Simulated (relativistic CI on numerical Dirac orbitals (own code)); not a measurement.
Radial parameters of Lv LIX

Calculated at this level of theory: Dirac-Coulomb-Breit CI, separate exchange-only KLI orbitals for each configuration, model QED (radiative potential, 1s self-energy scaled to tabulated hydrogen-like ionisation energies up to Z = 110 and extrapolated), unscaled Slater integrals (own radial code, finite nucleus).

Slater integrals F^k, G^k are unscaled and averaged over j, outside the closed core [Ar] 3d10; ζ comes from projecting the Hamiltonian with its Breit term on Σ l·s of the shell.

- 4s²4p⁶4d¹⁰4f¹²: F^2(4f,4f) = 471130, F^4(4f,4f) = 308730, F^6(4f,4f) = 226320, ζ(4f) = 108440 cm⁻¹; <r>(4f) = 0.2253, <r^2>(4f) = 0.05774 (bohr units).
- 4s²4p⁶4d⁹4f¹³: ζ(4d) = 505370, F^2(4d,4f) = 413680, F^4(4d,4f) = 268070, G^1(4d,4f) = 415200, G^3(4d,4f) = 288220, G^5(4d,4f) = 212300, ζ(4f) = 107900 cm⁻¹; <r>(4d) = 0.2423, <r^2>(4d) = 0.06741, <r>(4f) = 0.2255, <r^2>(4f) = 0.05786 (bohr units).
- 4s²4p⁶4d¹⁰4f¹¹5s: F^2(4f,4f) = 473360, F^4(4f,4f) = 310280, F^6(4f,4f) = 227490, ζ(4f) = 109630, G^3(4f,5s) = 71797 cm⁻¹; <r>(4f) = 0.2244, <r^2>(4f) = 0.05726, <r>(5s) = 0.3822, <r^2>(5s) = 0.1636 (bohr units).

Averages of the first 10 configurations, taken without configuration mixing, which lowers the lowest level and can move excited configurations by several eV; other configurations of the list can lie among them:

```csv
Configuration,Parity,States,Average energy above the lowest level (eV)
4s²4p⁶4d¹⁰4f¹²,even,91,45.3
4s²4p⁶4d⁹4f¹³,odd,140,645.8
4s²4p⁶4d¹⁰4f¹¹5s,odd,728,560.1
4s²4p⁶4d⁸4f¹⁴,even,45,1250.8
4s²4p⁶4d¹⁰4f¹⁰5s²,even,1001,1093.1
4s²4p⁵4d¹⁰4f¹³,even,84,1469.2
4s²4p⁶4d¹⁰4f¹¹5p,even,2184,934.1
4s²4p⁶4d¹⁰4f¹⁰5s5p,odd,12012,1462.5
4s²4p⁶4d⁹4f¹²5s,even,1820,1155.9
4s²4p⁶4d⁸4f¹³5s,odd,1260,1756.2
```

Time and hardware: the run behind this took 3.9 s on one thread (processor not recorded).
